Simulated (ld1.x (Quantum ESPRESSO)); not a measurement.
How hard is this hydrogen PAW potential?

hydrogen (H), PAW, made with ld1.x (Quantum ESPRESSO) 7.5 (LDA (PZ), scalar-relativistic). Core none, reference 1s1. Waves: 1s (bound): rcut 0.90, rcutus 0.95 bohr; 1s channel at 2.25 Ry: rcut 0.90, rcutus 0.95 bohr; 2p channel at 0.35 Ry: rcut 0.65, rcutus 0.90 bohr; 2p channel at 3.15 Ry: rcut 0.65, rcutus 0.90 bohr. Local part: all-electron potential smoothed inside 0.85 bohr (lloc = -1). Core correction: none. Augmentation charge: PSQ, inside the norm-conserving radii.

The pseudo-atom Hamiltonian at the reference potential is diagonalised in spherical Bessel functions j_l(qr) that vanish at 20 bohr, with q² up to the cutoff. All-electron valence levels (Ry): 1s -0.4673.

Question: How do the lowest levels (Ry) of each channel move with the cutoff, and are there ghosts?

Answer:

```csv
cutoff (Ry),s #1,p #1,d #1,d #2,f #1,Σ f·Δε (mRy)
8,-0.4217,0.0306,0.0775,0.1862,0.1194,45.7
10,-0.4341,0.0306,0.0775,0.1862,0.1194,33.2
12,-0.4435,0.0306,0.0775,0.1862,0.1194,23.8
15,-0.4505,0.0305,0.0775,0.1862,0.1194,16.8
18,-0.4577,0.0305,0.0775,0.1862,0.1194,9.6
21,-0.4608,0.0305,0.0775,0.1862,0.1194,6.5
30,-0.4652,0.0305,0.0775,0.1862,0.1194,2.1
35,-0.4663,0.0305,0.0775,0.1862,0.1194,1.0
40,-0.4669,0.0305,0.0775,0.1862,0.1194,0.4
45,-0.4671,0.0305,0.0775,0.1862,0.1194,0.2
50,-0.4672,0.0305,0.0775,0.1862,0.1194,0.1
400,-0.4673,0.0305,0.0775,0.1862,0.1194,0.0
```

Result: no extra level below or beside the all-electron valence levels (s, p, d, f tested); 10 mRy is reached at 18 Ry and 1 mRy at 40 Ry.

Timing: the run behind this took 0.4 s of wall time on one thread (processor not recorded).
